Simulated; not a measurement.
Reactions of C2H9B2N (`CB(C)BN`).

Program: an electronic-structure code. Geometries: PBE0-D4/def2-TZVP. ΔE: electronic, gas phase. CBS: MP2 limit from def2 TZ/QZ plus the TZ coupled-cluster correction, frozen cores. This one scheme is used for every species. Functionals use def2-TZVPP. def2 core potentials past Kr. For Ge, Sn outer-core shells are correlated without core-valence functions, which leaves a few kJ/mol of doubt a bond. Scalar relativity is left out up to krypton. Each species was taken in one conformer, which may not be the lowest.

```tsv
reaction	CCSD/CBS(def2) (kJ/mol)	MP2/CBS(def2) (kJ/mol)	HF/CBS(def2) (kJ/mol)	ωB97M-V (kJ/mol)
`CB(C)BN` + `[OH][GeH]([OH])[F]` → `N[BH][GeH]([OH])[F]` + `CB(C)O`	-128	-129	-113	-133
`CB(C)BN` + `C#C` → `C#CBN` + `CBC`	-79	-84	-92	-81
`CB(C)BN` + `[SiH3]C[SiH2]Cl` → `NBC[SiH2]Cl` + `CB(C)[SiH3]`	-18	-18	-14	-20
`CB(C)BN` + `[SnH4]` → `BN` + `C[B](C)[SnH3]`	-29	-37	-17	-22
`CB(C)BN` + NH₃ → `CB(C)N` + `BN`	-162	-167	-171	-167
`CB(C)BN` + `N=C[O][AlH2]` → `N=COBN` + `C[B](C)[AlH2]`	32	35	33	29
`CB(C)BN` + H₂S → `CB(C)S` + `BN`	-121	-132	-122	-124
`CB(C)BN` + `N=CO` → `NB/N=C/O` + `CBC`	-95	-102	-113	-100
`CB(C)BN` + `[SiH3]N[SiH2]Cl` → `CBBN` + `C[SiH2]N[SiH2]Cl`	-1	-1	-2	-2
`CB(C)BN` + `O[SiH2]F` → `NBO[SiH2]F` + `CBC`	-149	-149	-172	-150
```

Question: Give the CCSD(T)/CBS values in the same order. (Estimate.)

Answer: The calculation gave: -130, -79, -20, -30, -162, 31, -124, -95, -1, -146 kJ/mol.

Largest T1 diagnostic: 0.015, for `N=C[O][AlH2]`.

Wall times of runs on species here (3 to 14 atoms): PBE0-D4/def2-TZVPP single point (27 runs), 0.25 to 5.5 s each; wB97M-V/def2-TZVPP single point (27 runs), 0.7 s to 2.9 min each; PBE0-D4/def2-TZVP relaxation (27 runs), 0.6 s to 1.9 min each; PBE0-D4/def2-TZVP vibrational analysis (22 runs), 2.9 s to 4.1 min each. They ran on 2 to 4 threads of various AMD EPYC and Arm Neoverse processors (where recorded). Some hosts were shared with other jobs. The program was a development build.
